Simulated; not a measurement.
`C[O][Sn]([CH3])([F])[Si](C)(C)C`, charge 0, multiplicity 1.

Problem. Give a relaxed structure at PBE0-D4/def2-TZVP. (Estimate.)

Solution. Computed: 
```xyz
24

C    -1.167   -2.803   -0.316
O    -1.813   -1.675   -0.838
Sn   -1.448    0.130   -0.137
C    -2.832    1.317   -1.224
F    -2.188    0.062    1.665
Si    1.070    0.513    0.308
C     1.512   -0.561    1.775
C     2.041    0.025   -1.218
C     1.320    2.326    0.711
H    -0.071   -2.750   -0.416
H    -1.399   -2.967    0.745
H    -1.501   -3.685   -0.871
H    -2.978    2.273   -0.722
H    -2.476    1.488   -2.240
H    -3.776    0.773   -1.258
H     1.408   -1.622    1.536
H     2.547   -0.380    2.079
H     0.861   -0.343    2.624
H     3.113    0.142   -1.033
H     1.779    0.649   -2.076
H     1.857   -1.017   -1.490
H     0.729    2.621    1.581
H     1.039    2.968   -0.126
H     2.374    2.516    0.941
```
This is one stationary point; other conformers may exist.

Wall-clock time of a run on this molecule (24 atoms): PBE0-D4/def2-TZVP relaxation, 2.5 min. It ran on one NVIDIA H100 GPU, with 6 threads (processor not recorded). The GPU was shared with other jobs. The program was a development build.
